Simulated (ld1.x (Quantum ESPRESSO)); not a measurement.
## astatine (At) TM: all-electron and pseudo phase curves

| Quantity | Value |
| --- | --- |
| Element | At |
| Generator | ld1.x (Quantum ESPRESSO) 7.5 |
| Type | norm-conserving Troullier–Martins (Kleinman–Bylander form) |
| Functional | PBE |
| Relativity | fully relativistic |
| Frozen core | [Xe] 4f14 5d10 |
| Valence charge | 7 |
| Reference configuration | 6s2 6p3 (charge +2) |
| Partial waves | 6p (bound): rc 1.90 bohr; 6d channel at 0.4 Ry: rc 1.70 bohr; 6s (bound): rc 1.65 bohr |
| Local potential | the s channel |
| Core correction | a·sin(br)/r model core inside 1.48 bohr |

Open shells are filled in proportion to 2j + 1 (rel_dist='average').

The phase is arctan(r·u′/u) with u = r·R(r), unwrapped; energies in Ry, scanned from -5 to 5 Ry. A pole is an energy at which the radial function vanishes at the test radius. The pseudo phase is shifted by a multiple of π to meet the all-electron one at the reference energy, and phase errors are pseudo minus all-electron; the curves can meet again beyond the range given. Levels narrower than the energy grid can be missing from the lists of poles.

| channel | radius (bohr) | reference energy (Ry) | poles, all-electron | poles, pseudo | unbroken range about the reference energy with phases within 0.05 rad | phase error 1 Ry above the reference energy (rad) |
| --- | --- | --- | --- | --- | --- | --- |
| s | 2.04 | -2.73 | 0.32 | 0.14 | below 2.4 | -0.003 |
| p1/2 | 2.04 | -1.90 | 2.16 | 1.89 | below 4.7 | -0.005 |
| p3/2 | 2.04 | -1.62 | 3.60 | 2.65 | below 2.7 | -0.020 |
| d3/2 | 2.04 | 0.40 | -4.14 | none | -2.9 to 1.4 | -0.052 |
| d5/2 | 2.04 | 0.40 | -3.79 | none | -2.7 to 1.4 | -0.050 |

Note: ghost states, extra bound levels that the all-electron valence spectrum of the same l lacks: d3/2 at -89.8 eV, d5/2 at -77.3 eV. A true bound ghost makes a file unfit for plane-wave use.

Phases in the p3/2 channel:

```tsv
E (Ry)	all-electron	pseudo
-5.00	1.265	1.252
-4.74	1.248	1.236
-4.48	1.230	1.218
-4.22	1.208	1.196
-3.96	1.182	1.171
-3.70	1.152	1.141
-3.44	1.116	1.105
-3.18	1.071	1.061
-2.92	1.014	1.006
-2.66	0.941	0.934
-2.40	0.844	0.839
-2.14	0.712	0.709
-1.88	0.529	0.528
-1.62	0.279	0.279
-1.36	-0.033	-0.035
-1.10	-0.362	-0.370
-0.84	-0.646	-0.661
-0.58	-0.862	-0.882
-0.32	-1.017	-1.042
-0.06	-1.131	-1.157
0.20	-1.215	-1.244
0.46	-1.280	-1.310
0.72	-1.331	-1.362
0.98	-1.372	-1.405
1.24	-1.406	-1.441
1.50	-1.434	-1.471
1.76	-1.459	-1.498
2.02	-1.480	-1.522
2.28	-1.499	-1.543
2.54	-1.516	-1.563
2.80	-1.531	-1.582
3.06	-1.545	-1.600
3.32	-1.558	-1.617
3.58	-1.570	-1.635
3.84	-1.581	-1.652
4.10	-1.592	-1.670
4.36	-1.603	-1.689
4.62	-1.613	-1.710
4.88	-1.623	-1.732
```

The run behind this took 3.1 s of wall time on one thread (processor not recorded).
